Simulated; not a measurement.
Values are calculated unless marked as measured or tabulated.
All-electron atom: Ra II in [Rn] 7s1. Code: a radial shooting solver on a logarithmic mesh with Libxc functionals. Model: Dirac Kohn-Sham, PBE, spin-unpolarised, spherical densities, point nucleus.

Radial electron density D(r) = 4 pi r^2 rho(r):

r (bohr),D(r) (e/bohr)
0.0006673,10.49
0.000919,16.38
0.001266,25.14
0.001743,37.71
0.0024,54.80
0.003305,76.23
0.004552,99.95
0.006268,121.1
0.008632,132.7
0.01189,130.3
0.01637,119.8
0.02254,120.4
0.03105,144.7
0.04275,167.9
0.05888,153.6
0.08108,135.0
0.1126,158.0
0.155,142.5
0.2135,97.18
0.294,112.1
0.4048,88.15
0.5575,42.62
0.7678,31.94
1.057,18.67
1.456,9.309
2.005,5.347
2.761,2.014
3.803,0.6027
5.237,0.2068
7.212,0.03802
9.932,0.001963

D(r) has 4 maxima, at r = 0.00958, 0.0449, 0.125, 0.313 bohr, and minima at 0.0192, 0.0792, 0.224 bohr, inside which lie 2.05, 10.93, 30.15 electrons.

The run behind this took 0.21 s on one thread (processor not recorded).
